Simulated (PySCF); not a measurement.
C3H6OSi.
Bonds: C1–C2, C2–C3 (double), C3–O4, O4–Si5, C2–Si5. Hydrogens: H6, H7, H8 on C1; H9 on C3; H10, H11 on Si5.

Computed by this run: PBE0-D3(BJ)/def2-SVP geometry optimisation, gas phase (PySCF); density fitting, grid level 1; the optimiser is geomeTRIC in internal coordinates, started from a GFN2-xTB structure with every atom displaced at random (about 0.01 Å).

Step 0: E = -13116.9586 eV
```
atom  x, y, z in Å  |  force x, y, z in eV/Å
C1      1.6755    0.1094   -0.1858   -1.689   1.474  -0.160
C2      0.1867   -0.0882   -0.0554    1.826   0.726  -0.011
C3     -0.5800   -1.1664   -0.2760    0.431   1.664   0.623
O4     -1.8439   -0.8089    0.0134   -3.121  -1.942  -0.248
Si5    -1.4353    0.7665    0.4106    1.755  -0.498   0.247
H6      1.8541    0.9298   -0.9151    0.196  -0.282   0.169
H7      2.0962    0.4373    0.7634    0.321   0.023   0.351
H8      2.1611   -0.7733   -0.5268    0.689  -1.098  -0.379
H9     -0.3746   -2.1693   -0.5699    0.182  -1.109  -0.395
H10    -2.0095    1.7142   -0.5120   -0.437   0.752  -0.412
H11    -1.6922    1.0232    1.8380   -0.152   0.290   0.217
```

**Question.** Estimate the geometry and energy of step 1. (The exact step hangs on the optimiser's Hessian estimate; all steps are aligned on step 0, rigid shifts and turns removed.)

**Answer.** E = -13117.2612 eV, largest force 0.602 eV/Å
```
atom  x, y, z in Å  |  force x, y, z in eV/Å
C1      1.6626    0.1321   -0.1937    0.333  -0.302  -0.052
C2      0.2044   -0.0718   -0.0552   -0.497   0.106   0.122
C3     -0.5831   -1.1542   -0.2502   -0.176  -0.344  -0.084
O4     -1.9188   -0.8965    0.0068    0.487   0.351   0.046
Si5    -1.4106    0.7326    0.4045   -0.068  -0.201  -0.110
H6      1.9026    0.9423   -0.8979   -0.018   0.073  -0.052
H7      2.1323    0.4014    0.7683   -0.020  -0.018  -0.035
H8      2.1705   -0.7834   -0.5669   -0.164   0.232   0.125
H9     -0.3425   -2.1846   -0.5712   -0.009   0.233   0.056
H10    -2.0451    1.7596   -0.4723    0.056  -0.058  -0.073
H11    -1.7341    1.0966    1.8122    0.074  -0.072   0.057
```

The energy changes by -0.3026 eV. The first-order estimate −F·Δx gives -0.7323 eV and the mean of the old and new forces, exact on a quadratic surface, -0.3079 eV. The step makes an angle of 50° with the force vector and moves no atom by more than 0.115 Å.

What follows is the cost of the whole optimisation. On one thread, Arm Neoverse V1 (aarch64), shared host, this took 23 s of wall time and 0.43 GiB of memory at its peak.
